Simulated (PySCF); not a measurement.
**SMILES F/C=C\[SiH-][SiH3], [C₂H₆FSi₂]-, charge -1**

Molfile (atoms numbered from 1):
```
C2H6FSi2
     RDKit          3D

 11 10  0  0  0  0  0  0  0  0999 V2000
    1.0682   -1.9257   -0.1282 F   0  0  0  0  0  0  0  0  0  0  0  0
    1.8863   -0.8274   -0.2874 C   0  0  0  0  0  0  0  0  0  0  0  0
    1.4191    0.4007   -0.4649 C   0  0  0  0  0  0  0  0  0  0  0  0
   -0.3304    0.9612   -0.8349 Si  0  0  0  0  0  3  0  0  0  0  0  0
   -1.8180   -0.0315    0.5162 Si  0  0  0  0  0  4  0  0  0  0  0  0
    2.9248   -1.1444   -0.2230 H   0  0  0  0  0  0  0  0  0  0  0  0
    2.1985    1.1450   -0.5980 H   0  0  0  0  0  0  0  0  0  0  0  0
   -0.1945    2.3706   -0.3169 H   0  0  0  0  0  0  0  0  0  0  0  0
   -2.1645   -1.3726   -0.0027 H   0  0  0  0  0  0  0  0  0  0  0  0
   -1.8865   -0.2897    1.9847 H   0  0  0  0  0  0  0  0  0  0  0  0
   -3.0976    0.7164    0.3292 H   0  0  0  0  0  0  0  0  0  0  0  0
  1  2  1  0
  2  3  2  0
  3  4  1  0
  4  5  1  0
  2  6  1  0
  3  7  1  0
  4  8  1  0
  5  9  1  0
  5 10  1  0
  5 11  1  0
M  CHG  1   4  -1
M  END
```

Theory: PySCF, quadratic response PBE0/def2-SVPD first hyperpolarisability, Taylor convention, gas phase. Geometry: GFN2-xTB.

For a gas-phase anion, states above the detachment energy (about 0.3 eV, taken as minus the energy of the highest occupied orbital) lie in the continuum and depend on the basis.

(1) Give the tensor of the second harmonic β(−2ω;ω,ω) at 1064 nm in the axes of these coordinates.

## Answers

(1) In au, Taylor convention; rows are the first index (the induced dipole):
```csv
,xx,yy,zz,xy,xz,yz
x,-42.4,+22.5,+737.8,+610.9,-453.1,-199.5
y,+522.9,-342.9,-381.4,+15.8,-189.0,+232.0
z,-334.1,+275.7,+639.7,-179.8,+644.6,-447.2
```
Norm of βᵢ = ⅓ Σⱼ (βᵢⱼⱼ + βⱼᵢⱼ + βⱼⱼᵢ): 826.2 au, hyper-Rayleigh value 690.4 au.

Time and hardware: the PySCF run behind this (11 atoms in its input) needed 21 s of wall time on one thread of Arm Neoverse V1, with a peak memory of 0.57 GiB. The host was shared with other jobs.
